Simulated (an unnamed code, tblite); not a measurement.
Spin states of trans-PdMe2(CNMe)2 (C₆H₁₂N₂Pd), formally d⁸, each relaxed with PBE-D4/def2-SVP in the unnamed code. Electronic energies in the gas phase.

In the def2 sets Pd takes a core potential, while STO-3G treats all electrons; there is no spin–orbit coupling. The xTB rows come from tblite. The name describes the singlet; other states may take another shape.

Singlet geometry:

Cartesian coordinates in Å:
```
Pd -0.0085 0.0014 -0.0145
C -1.4953 1.2276 0.9295
H -1.2564 1.2924 2.0128
H -2.5133 0.8028 0.8208
H -1.5026 2.2542 0.5108
C -1.1384 -1.5439 0.2015
N -1.8298 -2.4953 0.3374
C -2.6507 -3.6266 0.5022
H -3.2250 -3.5570 1.4492
H -2.0401 -4.5530 0.5260
H -3.3713 -3.7040 -0.3380
C 1.4948 -1.2256 -0.9311
H 2.1889 -1.5763 -0.1373
H 2.0809 -0.6605 -1.6836
H 1.0567 -2.1133 -1.4298
C 1.1229 1.5472 -0.2295
N 1.8184 2.4965 -0.3580
C 2.6465 3.6245 -0.5090
H 3.7160 3.3345 -0.4498
H 2.4380 4.3715 0.2848
H 2.4683 4.1026 -1.4943
```

Triplet geometry:

```tsv
atom	x (Å)	y (Å)	z (Å)
Pd1	-0.205	0.557	0.277
C2	0.044	0.032	-1.827
H3	-0.233	0.929	-2.414
H4	-0.629	-0.817	-2.049
H5	1.104	-0.240	-1.985
C6	-2.103	0.068	0.301
N7	-3.158	-0.473	0.193
C8	-4.420	-1.081	0.081
H9	-5.121	-0.432	-0.485
H10	-4.857	-1.269	1.085
H11	-4.346	-2.055	-0.450
C12	0.430	-1.324	1.186
H13	0.371	-1.184	2.282
H14	1.468	-1.524	0.861
H15	-0.261	-2.116	0.844
C16	1.577	1.362	0.412
N17	2.743	1.603	0.370
C18	4.111	1.923	0.336
H19	4.491	2.132	1.359
H20	4.289	2.823	-0.290
H21	4.705	1.085	-0.087
```

Only these spin states were relaxed.

```tsv
level	triplet − singlet (kcal/mol)	lowest of these
GFN2-xTB	43.3	singlet
HF/STO-3G	10.9	singlet
LDA (SPW92)/def2-TZVP	40.9	singlet
PBE-D4/def2-TZVP	36.7	singlet
```

Task: Estimate the rows for GFN1-xTB, r2SCAN-D4/def2-TZVP, r2SCANh-D4/def2-TZVP, PBE0-D4/def2-TZVP.

Result: 
```tsv
level	triplet − singlet (kcal/mol)	lowest of these
GFN1-xTB	44.4	singlet
r2SCAN-D4/def2-TZVP	35.9	singlet
r2SCANh-D4/def2-TZVP	36.8	singlet
PBE0-D4/def2-TZVP	39.7	singlet
```

The xTB methods have no spin-polarisation term.

Task: How do the metal–ligand distances follow the spin state?

Result: 
| state | donor atoms | mean metal–ligand distance (Å) | range (Å) | Mulliken spin on the metal (PBE0) |
| --- | --- | --- | --- | --- |
| singlet | 4 | 2.037 | 1.93–2.15 | 0 |
| triplet | 4 | 2.071 | 1.96–2.18 | 0.70 |

⟨S²⟩ at PBE0-D4/def2-TZVP: singlet 0.00 (pure 0.00), triplet 2.01 (pure 2.00).

Time and hardware: timed runs behind this (inputs of 21 atoms), on Intel Xeon 6975P-C. Of these: PBE-D4/def2-TZVP single point in the unnamed code (2 runs), 3 to 4.7 s each on 4 threads; r2SCAN-D4/def2-TZVP single point in the unnamed code (2 runs), 6 to 9.5 s each on 4 threads; PBE0-D4/def2-TZVP single point in the unnamed code (2 runs), 6.5 to 13 s each on 4 threads; r2SCANh-D4/def2-TZVP single point in the unnamed code (2 runs), 8 to 17 s each on 4 threads; PBE-D4/def2-SVP relaxation in the unnamed code (2 runs), 6.5 to 41 s each on 4 threads. The times give a sense of scale, and aren't a controlled comparison. The hosts were shared with other jobs. The unnamed code was a development build.
